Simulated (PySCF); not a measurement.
Electron correlation in Rn⁷⁶⁺ (radon, charge +76)

Starting occupation: [Ne]. Calculation: PySCF 2.14, in an uncontracted even-tempered set (16 s from 16 bohr⁻², ratio 2.6; 14 p from 21 bohr⁻², ratio 2.6; 6 d from 22 bohr⁻², ratio 2.8; 3 f from 450 bohr⁻², ratio 2.8); X2C-1e with screened-nucleus spin-orbit coupling, Gaussian nucleus. Frozen: 1s2; 8 electrons correlated; the 50 highest virtual spinors left out.

MP2 pair energies summed by pair of shells (mhartree):

```csv
pair,energy,share (%)
2p1/2-2p3/2,-111.21,32.6
2p3/2-2p3/2,-102.83,30.1
2p3/2-2s1/2,-54.57,16.0
2p1/2-2s1/2,-31.17,9.1
2p1/2-2p1/2,-26.59,7.8
2s1/2-2s1/2,-14.98,4.4
```

Total MP2 correlation energy: -341.35 mhartree.

The virtual space was cut to 52 spinors, which keep -281.44 of the -341.35 mhartree of MP2 correlation.

```
  level  correlation energy (mhartree)
   CCSD                        -282.15
    (T)                          -0.01
CCSD(T)                        -282.16
```

Diagnostics: T1 = 1.4e-05, largest double amplitude 0.002.

Cost of the coupled-cluster step: of the order of 18 core-seconds, for 8 occupied and 52 virtual spinors.

Iterations:

```
Init t2, MP2 energy = -0.281443977789994
CCSD nocc = 8, nmo = 60
Init t2, MP2 energy = -0.281443977789994
Init E_corr(GCCSD) = -0.281443977789994
cycle = 1  E_corr(GCCSD) = -0.282141075900144  dE = -0.00069709811  norm(t1,t2) = 8.9666e-05
cycle = 2  E_corr(GCCSD) = -0.282152953251686  dE = -1.18773515e-05  norm(t1,t2) = 1.46931e-06
cycle = 3  E_corr(GCCSD) = -0.282153098750723  dE = -1.45499037e-07  norm(t1,t2) = 3.24147e-08
cycle = 4  E_corr(GCCSD) = -0.282153098570223  dE = 1.8049956e-10  norm(t1,t2) = 1.41805e-10
GCCSD converged
E(GCCSD) = -15528.64075748679  E_corr = -0.2821530985702231
```

The coupled-cluster values are those of the cut space; adding the MP2 remainder, -59.91 mhartree, estimates the full space.

At this charge the one-electron X2C treatment keeps the bare 1/r₁₂, with no two-electron picture change or Breit term. The effect here is smaller than on the frozen 1s shell.
